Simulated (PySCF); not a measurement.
Species: C3H7B.
SMILES: `BC1CC1`

The closed-shell ground state was solved at several levels (PySCF, density fitting, gas phase, non-relativistic). Isolated species at its GFN2-xTB geometry (one conformer only).

```csv
level,basis functions,total energy (Eh),HOMO (eV),LUMO (eV),gap (eV),dipole (D)
B3LYP/pcJ-1,178,-143.3478,-8.15,-1.35,6.80,1.16
CAM-B3LYP/def2-SVPD,136,-143.1362,-9.81,-0.09,9.72,1.08
```

Q: What might PBE0/pcSseg-1 (103 basis functions) give for the same quantities?

A: Total energy -143.1241 Eh, HOMO -8.39 eV, LUMO -1.13 eV, gap 7.26 eV, dipole 1.13 D.

Q: Over all these levels, which gives the widest orbital gap and which the narrowest?

A: CAM-B3LYP/def2-SVPD (range-separated hybrid) has the widest, 9.72 eV, and B3LYP/pcJ-1 (global hybrid, 20 % exact exchange) the narrowest, 6.80 eV. Functional and basis both differ between the two, so the spread mixes both effects.

Q: How far do the dipole and the HOMO energy spread over the levels?

A: The dipole runs from 1.08 to 1.16 D (mean 1.12 D) and the HOMO from -9.81 to -8.15 eV.

Wall-clock times with 11 atoms in the input: PBE0/pcSseg-1 NMR shielding, 6 s; TDDFT CAM-B3LYP/def2-SVPD, 10 s; B3LYP/pcJ-1 indirect spin-spin coupling, 12 s. They ran on one thread (processor not recorded). The times give a sense of scale, and aren't a controlled comparison.
